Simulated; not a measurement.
Ionisation ladder of ruthenium, from Ru21+ to Ru27+. Each ion is in the ground configuration listed by NIST, and IE = E(next ion) - E(this ion). All-electron calculation, non-relativistic Kohn-Sham, PBEsol, spin-unpolarised, spherical densities, point nucleus; relativity is left out, which matters for an element this heavy. Program: a radial shooting solver on a logarithmic mesh with Libxc functionals.

species  configuration  E (hartree)  IE, Delta-SCF (eV)  -e(HOMO) (eV)  HOMO  IE, NIST (eV)       kind  error (eV)
Ru21+         [Ar] 3d5  -4200.90565              980.33         947.95    3d            981     theory        -0.7
Ru22+         [Ar] 3d4  -4164.87915              1046.1         1013.0    3d           1048     theory        -1.9
Ru23+         [Ar] 3d3  -4126.43614              1113.3         1079.5    3d           1115     theory        -1.7
Ru24+         [Ar] 3d2  -4085.52234              1182.0         1147.4    3d           1187     theory        -5.0
Ru25+         [Ar] 3d1  -4042.08481              1252.1         1216.8    3d           1253     theory        -0.9
Ru26+             [Ar]  -3996.07215              1445.7         1414.0    3p           1447  semi-emp.        -1.3
Ru27+     [Ne] 3s2 3p5  -3942.94277              1509.7         1477.6    3p           1507  semi-emp.        +3.0

Reference values: NIST Atomic Spectra Database (exp. = measured, semi-emp. = semi-empirical, theory = theoretical value adopted there). Errors are taken from the NIST values before rounding. The ionisation energy per charge of the ion left behind rises most, in proportion, at Ru26+ ([Ar]), from 48.156 to 53.545 eV. Relativity is left out here, which matters for elements this heavy. Spin polarisation and multiplet splitting are left out, so open shells lie too high by an amount that depends on their filling.

Beside tabulated values, note that spin-unpolarised runs miss the spin-polarisation part of the exchange energy of open shells.

Time and hardware: 8 timed runs behind this needed 0.07 to 5.3 s of wall time each (median 0.08 s), on one thread (processor not recorded).
